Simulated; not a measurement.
Fractional charge and spin in the 6p shell of neptunium: the spin-up occupation runs from 2 to 3 and the spin-down occupation from 2 to 3; the fullest corner is Np2+, [Hg] 5f(up 2.5, down 2.5) 6p(up 3, down 3). All-electron calculation, scalar-relativistic Kohn-Sham, PBE, spin-polarised, spherical densities, finite nucleus; Fermi nuclear charge, rms radius of each element as measured or else 0.836 A^(1/3) + 0.57 fm. Program: a radial shooting solver on a logarithmic mesh with Libxc functionals. Energy (eV) minus the two flat planes that join the four corners (they meet along the diagonal where the two added fractions sum to one electron); zero is where a piecewise linear energy would lie.

\begin{tabular}{lrrr}
down \ up & 2 & 2.5 & 3 \\ \hline
2 & 0.000 & -1.428 & 0.000 \\
2.5 & -1.428 & 0.188 & -1.339 \\
3 & 0.000 & -1.339 & 0.000 \\
\end{tabular}

Corners above the fullest one (they belong to Np3+ and the next ion): (up 3, down 2) 40.195 eV, (up 2, down 3) 40.195 eV, (up 2, down 2) 92.226 eV. With half an added electron in each spin the energy lies 0.188 eV from the planes, and with half an added electron in spin up alone -1.428 eV. The planes are only a guide here: the flat-plane condition holds for ground states with one frontier orbital, while this shell lies below other occupied shells, so the corners above the fullest one are inner-hole states and not the ground states of those ions.

Cost: 6 timed runs behind this took 0.44 to 0.45 s of wall time each (median 0.44 s), on one thread (processor not recorded).
